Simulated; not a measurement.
Species: At IV. Configuration: [Hg] 6p2. Calculated with a radial shooting solver on a logarithmic mesh with Libxc functionals: Dirac Kohn-Sham, B86b exchange with PBE correlation, spin-unpolarised, spherical densities, finite nucleus; open shells fill j = l - 1/2 first; Fermi nuclear charge, rms radius 5.5391 fm.

Radial electron density D(r) = 4 pi r^2 rho(r):

```
   r/bohr * D(r) (the largest magnitude, 161, reaches the edge; | marks zero)
0.0005901 | *
0.0008062 |   *
 0.001101 |     *
 0.001493 |        *
 0.002039 |            *
 0.002786 |                  *
 0.003806 |                         *
 0.005158 |                                 *
 0.007047 |                                       *
 0.009627 |                                          *
  0.01315 |                                         *
  0.01782 |                                      *
  0.02435 |                                       *
  0.03327 |                                               *
  0.04545 |                                                      *
  0.06159 |                                                 *
  0.08415 |                                           *
    0.115 |                                                  *
    0.157 |                                               *
   0.2128 |                               *
   0.2908 |                                 *
   0.3972 |                               *
   0.5427 |               *
   0.7414 |         *
    1.005 |      *
    1.373 |   *
    1.875 | *
    2.562 |*
    3.472 *
    4.744 *
     6.48 *
```

D(r) has 4 maxima, at r = 0.0102, 0.0469, 0.131, 0.333 bohr, and minima at 0.0203, 0.0835, 0.236 bohr, inside which lie 2.05, 10.99, 30.08 electrons.

Time and hardware: the calculation behind this took 0.2 s of wall time on one thread (processor not recorded).
